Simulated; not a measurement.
`CC1BN1` + H₂O → `OC1BN1` + CH₄ at 500 K and 1 bar (formal hydrolysis of a C–C bond).

Calculated with an electronic-structure code (gas phase, PBE0-D4/def2-TZVP geometries, no zero-point term in ΔE). CCSD(T)/CBS is the MP2 limit (def2-TZVPP, def2-QZVPP) plus CCSD(T) − MP2 in def2-TZVPP, frozen cores. This one scheme is used for every species. Each species was taken in one conformer, which may not be the lowest.

```csv
species,CCSD(T)/CBS energy (Eh),H − E (kJ/mol),S (J/(mol·K))
`CC1BN1`,-159.18282,250.4,337.5
H₂O,-76.37941,73.2,206.3
`OC1BN1`,-195.09067,186.6,322.8
CH₄,-40.46206,135.6,206.8
```

H − E and S are ideal-gas, rigid-rotor, harmonic terms from PBE0-D4/def2-TZVP, for one conformer and one mirror image of each species. 1 Eh = 2625.50 kJ/mol, R = 8.31446 J/(mol·K).

Task: By hand: ΔE, ΔH, ΔS and ΔG.

Result: ΔE = (-195.09067) + (-40.46206) − (-159.18282) − (-76.37941) = 0.00950 Eh = 24.9 kJ/mol. Δ(H − E) = 186.6 + 135.6 − 250.4 − 73.2 = -1.4, so ΔH = 23.5 kJ/mol. ΔS = 322.8 + 206.8 − 337.5 − 206.3 = -14.2 J/(mol·K). ΔG = 23.5 − 500 × (-14.2)/1000 = 30.6 kJ/mol.

Task: By hand: the equilibrium constant, and the temperature at which ΔG would vanish if ΔH and ΔS stayed fixed.

Result: log₁₀ K = −ΔG/(RT ln 10) = -3.2. ΔH and −TΔS have one sign here, so there is no such temperature.

The number of gas molecules stays the same, so ΔS is small and ΔH decides. A doubt of 5 kJ/mol in ΔE shifts log₁₀ K by 0.5 here. Other conformers and mirror images would add mixing entropy, several J/(mol·K) or more a flexible species. These are equilibria of isolated gas molecules and say nothing of rates. Largest T1 diagnostic: 0.013 (customary marks: 0.02 for closed shells, 0.045 for open ones).

Wall-clock times of runs on species here (3 to 10 atoms): PBE0-D4/def2-TZVPP single point (4 runs), 0.2 to 2.8 s each; PBE0-D4/def2-TZVP relaxation (4 runs), 0.8 to 19 s each; CCSD(T)/def2-TZVPP single point (4 runs), 0.3 to 71 s each; PBE0-D4/def2-TZVP vibrational analysis (4 runs), 0.8 s to 2.2 min each. They ran on 2 threads of Arm Neoverse V1 or Arm Neoverse V2 (where recorded). Some hosts were shared, so the times are rough. The program was a development build.
